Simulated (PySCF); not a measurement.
Molecule: SMILES C=CC(=O)OCC, C5H8O2.

Atom-mapped SMILES (the numbers label the heavy atoms): `[CH2:1]=[CH:2][C:3](=[O:4])[O:5][CH2:6][CH3:7]`; H(Xn) means a hydrogen on atom n. Ha(C1) is cis to C3; Hb(C1) is trans to C3.

Geometry PBE0-D3(BJ)/def2-SVP throughout; GIAO in PySCF 2.14, gas phase, one conformer, non-relativistic; equivalent atoms averaged; basis pcSseg-1.

(1) How do the shifts δ (against TMS, H2O at the same level) depend on the functional? (a selection of nuclei; ppm; last column core-seconds on shared hosts with different chips, so compare them loosely; the GGAs took longer than the global hybrids here, which isn't the general rule, and the cause wasn't traced)

(2) Which nucleus among those listed moves most, in ppm?

Results:

(1) 
| functional | kind | C1 | C6 | C7 | O4 | O5 | H(C2) | Hb(C1) | H(C6) | H(C7) | core-s |
| --- | --- | --- | --- | --- | --- | --- | --- | --- | --- | --- | --- |
| LDA | LDA | 144.7 | 64.2 | 13.8 | 420.1 | 254.7 | 6.30 | 6.07 | 4.09 | 1.30 | 21 |
| PBE | GGA | 137.4 | 63.2 | 15.4 | 404.9 | 241.7 | 6.17 | 5.91 | 4.02 | 1.30 | 31 |
| OPBE | GGA | 132.4 | 60.9 | 15.5 | 389.1 | 227.8 | 6.24 | 6.00 | 3.99 | 1.30 | 27 |
| PBE0 | global hybrid | 141.5 | 61.2 | 15.3 | 406.9 | 221.4 | 6.20 | 6.10 | 3.92 | 1.32 | 13 |
| mPW1PW91 | global hybrid | 141.5 | 61.3 | 15.5 | 406.5 | 220.4 | 6.18 | 6.09 | 3.92 | 1.32 | 16 |
| WP04 | global hybrid | 139.7 | 64.7 | 17.0 | 395.1 | 215.6 | 5.90 | 5.78 | 3.89 | 1.30 | 20 |
| BHandHLYP | global hybrid | 144.1 | 60.2 | 15.7 | 408.5 | 206.3 | 6.11 | 6.12 | 3.85 | 1.35 | 16 |
| CAM-B3LYP | range-separated hybrid | 144.1 | 61.9 | 15.4 | 414.4 | 220.4 | 6.15 | 6.07 | 3.91 | 1.34 | 22 |
| LC-wPBE | range-separated hybrid | 147.2 | 60.5 | 15.0 | 408.2 | 206.9 | 6.26 | 6.29 | 3.84 | 1.32 | 30 |

(2) O5 (ester alkoxy oxygen): from 206.3 ppm with BHandHLYP to 254.7 ppm with LDA. The smallest spread is 0.05 ppm, at H(C7). Proton shifts span only some 12 ppm, so a few tenths of a ppm matter as much there as several ppm in carbon.
